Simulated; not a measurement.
Relaxation path of C2H6GaN (intended: SMILES C/N=[CH]\[GaH2]) (force-field geometry of the drawing). Method: PBE0/def2-TZVP, restricted.

```xyz
10

C     -1.2490    -0.3348     0.2861
N     -0.9438     1.0224    -0.1406
C      0.2609     1.2803    -0.4174
Ga     1.6180    -0.2279    -0.2326
H     -0.8782    -0.4923     1.3115
H     -0.6949    -1.0882    -0.3386
H     -2.3228    -0.5215     0.1901
H      0.6726     2.2032    -0.7424
H      2.2171    -0.3519     1.1783
H      1.3200    -1.4893    -1.0944
```
Charge 0, spin multiplicity 1.

Energy above the end point at the optimiser's evaluations (trial steps that it rejected included):

```csv
evaluation,kcal/mol
1,13.11
3,3.06
5,1.46
6,0.68
8,0.26
10,0.02
12,0.01
14,0.01
16,0.00
17,0.00
19,0.00
21,0.00
```

Distances along the way (Å):

| evaluation | C3–H8 | Ga4–H9 | C3–Ga4 |
|---|---|---|---|
| 1 | 1.06 | 1.54 | 2.04 |
| 5 | 1.10 | 1.57 | 2.00 |
| 9 | 1.10 | 1.57 | 2.00 |
| 13 | 1.10 | 1.57 | 2.01 |
| 17 | 1.10 | 1.57 | 2.01 |
| 21 | 1.10 | 1.57 | 2.01 |

Outcome: the intended bonds are there; minimum (Cs). The multiplicity was held at 1; other spin states were not compared, and one may lie lower.
